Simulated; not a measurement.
```yaml
crystal:
  periodic: [false, false, false]
  atoms:
    - {symbol: In, position_ang: [0.346689, 0.200671, 1.651558]}
    - {symbol: C, position_ang: [2.354288, 0.795476, 2.278280]}
    - {symbol: C, position_ang: [-1.527352, -0.254056, 2.674418]}
    - {symbol: N, position_ang: [0.643691, -1.412780, 0.081246]}
    - {symbol: C, position_ang: [-0.184155, -2.620587, 0.190688]}
    - {symbol: In, position_ang: [0.244876, -0.037898, -1.681364]}
    - {symbol: C, position_ang: [2.202069, 0.472773, -2.509378]}
    - {symbol: C, position_ang: [-1.681211, -0.643863, -2.510924]}
    - {symbol: N, position_ang: [-0.181732, 1.539804, -0.104508]}
    - {symbol: C, position_ang: [-1.515437, 2.153851, -0.105546]}
    - {symbol: H, position_ang: [2.998015, 0.918199, 1.383818]}
    - {symbol: H, position_ang: [2.808733, 0.028584, 2.936298]}
    - {symbol: H, position_ang: [2.331248, 1.756139, 2.829791]}
    - {symbol: H, position_ang: [-1.397460, -1.093065, 3.385847]}
    - {symbol: H, position_ang: [-1.893125, 0.626755, 3.237860]}
    - {symbol: H, position_ang: [-2.298010, -0.540024, 1.931066]}
    - {symbol: H, position_ang: [1.636509, -1.686304, 0.072664]}
    - {symbol: H, position_ang: [-1.258160, -2.342364, 0.196186]}
    - {symbol: H, position_ang: [-0.040722, -3.325079, -0.660453]}
    - {symbol: H, position_ang: [0.003141, -3.193244, 1.127864]}
    - {symbol: H, position_ang: [2.897977, 0.721782, -1.682814]}
    - {symbol: H, position_ang: [2.130499, 1.348263, -3.184735]}
    - {symbol: H, position_ang: [2.626302, -0.374457, -3.083593]}
    - {symbol: H, position_ang: [-1.599614, -1.627999, -3.012986]}
    - {symbol: H, position_ang: [-2.428476, -0.726590, -1.696642]}
    - {symbol: H, position_ang: [-2.047606, 0.094956, -3.250302]}
    - {symbol: H, position_ang: [0.528730, 2.281408, -0.181217]}
    - {symbol: H, position_ang: [-1.733776, 2.718992, -1.040566]}
    - {symbol: H, position_ang: [-1.672954, 2.853585, 0.747015]}
    - {symbol: H, position_ang: [-2.292957, 1.367080, -0.019569]}
basis:
  gaussian: {orbitals: def2-SVPD, final_grid: {core_spheres: 5, valence_spheres: 4, degree: 11}}
total_charge: -1
magnetization: {spin_polarized: false, initial_magnetization: 1}
hamiltonian: {xc: {name: B3LYP}}
scf: {omitted_lower_state_checks: [starts]}
output: {forces: true}
```

```sh
$ dft run in.yaml --threads 2 --pin off --events-out ev --progress --plain --max-ram 32768MiB --backend cuda --devices 0, --max-vram 18GiB
```

Output, abridged:

```
Functional definition: B3LYP
3422 factors; their error is unknown
mean field evaluation 1: about -19846.9626 eV, gradient 1.0e2 eV
mean field evaluation 2: about -19815.9819 eV, gradient 1.5e2 eV
mean field evaluation 4: about -19874.0668 eV, gradient 1.2e1 eV
mean field evaluation 8: about -19874.3596 eV, gradient 1.6e0 eV
mean field evaluation 16: about -19874.3891 eV, gradient 4.9e-3 eV
mean field evaluation 32: about -19874.3891 eV, gradient 6.0e-5 eV
mean field -19874.38913058 eV, -730.3703292040 hartree, gradient 1.5e-5 eV, S^2 0.750000; 0 other end points of the search recorded, 0 dependent functions left out
reference -19874.38948270 eV, -730.3703421442 hartree; 57, 56 occupied and 327, 328 virtual orbitals, 3422 factors
Total energy: -19874.38948270 eV, -730.3703421442 hartree
Atom 0 at     0.346689     0.200671     1.651558 Å, force     0.042084     0.011159     0.072577 eV/Å
Atom 1 at     2.354288     0.795476     2.278280 Å, force     0.365514     0.099669     0.022459 eV/Å
Atom 2 at    -1.527352    -0.254056     2.674418 Å, force    -0.347651    -0.063344     0.169636 eV/Å
Atom 3 at     0.643691    -1.412780     0.081246 Å, force     0.367570    -0.321116     0.011456 eV/Å
Atom 4 at    -0.184155    -2.620587     0.190688 Å, force    -0.179910    -0.450780     0.040491 eV/Å
Atom 5 at     0.244876    -0.037898    -1.681364 Å, force     0.027657     0.017424    -0.072628 eV/Å
Atom 6 at     2.202069     0.472773    -2.509378 Å, force     0.361508     0.099423    -0.059285 eV/Å
Atom 7 at    -1.681211    -0.643863    -2.510924 Å, force    -0.319056    -0.132485    -0.153752 eV/Å
Atom 8 at    -0.181732     1.539804    -0.104508 Å, force     0.124779     0.408500    -0.034584 eV/Å
Atom 9 at    -1.515437     2.153851    -0.105546 Å, force    -0.448592     0.323472    -0.011234 eV/Å
Atom 10 at     2.998015     0.918199     1.383818 Å, force    -0.186318    -0.044704     0.167121 eV/Å
Atom 11 at     2.808733     0.028584     2.936298 Å, force    -0.053908     0.068066    -0.109626 eV/Å
Atom 12 at     2.331248     1.756139     2.829791 Å, force    -0.001533    -0.102022    -0.078045 eV/Å
Atom 13 at    -1.397460    -1.093065     3.385847 Å, force    -0.025995     0.097730    -0.118818 eV/Å
Atom 14 at    -1.893125     0.626755     3.237860 Å, force     0.060746    -0.111768    -0.127355 eV/Å
Atom 15 at    -2.298010    -0.540024     1.931066 Å, force     0.143308     0.054327     0.144401 eV/Å
Atom 16 at     1.636509    -1.686304     0.072664 Å, force    -0.404374     0.207506    -0.002753 eV/Å
Atom 17 at    -1.258160    -2.342364     0.196186 Å, force     0.292460    -0.103208     0.006046 eV/Å
Atom 18 at    -0.040722    -3.325079    -0.660453 Å, force    -0.010462     0.310854     0.157251 eV/Å
Atom 19 at     0.003141    -3.193244     1.127864 Å, force    -0.022133     0.278452    -0.203450 eV/Å
Atom 20 at     2.897977     0.721782    -1.682814 Å, force    -0.195974    -0.066702    -0.147843 eV/Å
Atom 21 at     2.130499     1.348263    -3.184735 Å, force     0.002398    -0.089139     0.098505 eV/Å
Atom 22 at     2.626302    -0.374457    -3.083593 Å, force    -0.045613     0.083329     0.095420 eV/Å
Atom 23 at    -1.599614    -1.627999    -3.012986 Å, force     0.015695     0.140688     0.098151 eV/Å
Atom 24 at    -2.428476    -0.726590    -1.696642 Å, force     0.118393     0.037509    -0.147447 eV/Å
Atom 25 at    -2.047606     0.094956    -3.250302 Å, force     0.017226    -0.090175     0.145647 eV/Å
Atom 26 at     0.528730     2.281408    -0.181217 Å, force    -0.236859    -0.338958     0.032593 eV/Å
Atom 27 at    -1.733776     2.718992    -1.040566 Å, force     0.160810    -0.255269     0.194648 eV/Å
Atom 28 at    -1.672954     2.853585     0.747015 Å, force     0.153463    -0.284893    -0.160950 eV/Å
Atom 29 at    -2.292957     1.367080    -0.019569 Å, force     0.224767     0.216455    -0.028633 eV/Å
Dipole moment:    -0.269929    -0.062169     0.006735 e Å
Checks for a lower state left out: starts
```

Hardware: 2 threads of AMD EPYC 7R13 on a shared host and a share (18 GiB) of an NVIDIA H100 80GB HBM3. Wall time 31 s, peak host memory 1.3 GiB.

In the def2 sets In takes a core potential; there is no spin–orbit coupling. B3LYP takes the VWN-RPA correlation.

With spin_polarized false and unpaired electrons the run is restricted open-shell.

The dipole of an ion depends on the origin.
